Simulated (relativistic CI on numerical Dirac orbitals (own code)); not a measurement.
Method of calculation: Dirac-Coulomb-Breit CI, orbitals from a KLI potential per configuration, a model potential for QED, valence Slater integrals scaled by 0.85, P86 correlation energy added to each configuration (own radial code, finite nucleus).

CI space (outside the closed core [Xe] 4f14 5d10 5f14): 6s2 6p6 6d5, 6s2 6p6 6d4 7s, 6s2 6p6 6d4 7p, 6s2 6p6 6d4 6f, 6s2 6p6 6d3 7s 7p, 6s2 6p6 6d4 6g, 6s2 6p6 6d4 8s, 6s2 6p6 6d4 7d, 6s2 6p5 6d6, 6s2 6p6 6d4 8p, 6s2 6p6 6d3 6f 7s, 6s2 6p6 6d4 7f, 6s2 6p6 6d4 9s, 6s2 6p6 6d4 8d, 6s2 6p6 6d4 5g, 6s2 6p6 6d4 9p, 6s2 6p6 6d3 5g 6f, 6s 6p6 6d6, 6s2 6p6 6d3 7s2, 6s2 6p6 6d2 7s2 7p, 6s2 6p6 6d2 6f 7s2, 6s2 6p6 6d2 6g 7s2, 6s2 6p6 6d2 7s2 8s, 6s2 6p6 6d2 7s2 7d, 6s2 6p6 6d3 7p2, 6s2 6p6 6d2 7s 7p2, 6s2 6p6 6d2 7p3, 6s2 6p6 6d2 6f 7p2, 6s2 6p6 6d2 6g 7p2, 6s2 6p6 6d2 7p2 8s, 6s2 6p6 6d2 7p2 7d. Double excitations out of closed p, d and f shells are left out; levels of such configurations are missing from the list, as are those of other unlisted configurations, and high levels can miss mixing partners.

At this charge configurations can still be misplaced by up to about 7 % of their energy. Levels and lines within the n = 5 or 6 shells can be off by up to 10 % or somewhat more, and those that change n by about 2 %, since core polarisation is missing.

Outline of the computed level scheme of Ds VI. Lowest level of each configuration: 6s2 6p6 6d5 6S_5/2 at 0.0000 eV; 6s2 6p6 6d4 7s 6D_1/2 at 4.5289 eV.

LS names give the leading component of a level, which can be under half, so a name can repeat, a term be missing and a line seem to break the LS rules.

The run behind this took 16 s of wall time on one thread of AMD EPYC 7B13 (Zen 3). The host was shared with other jobs.
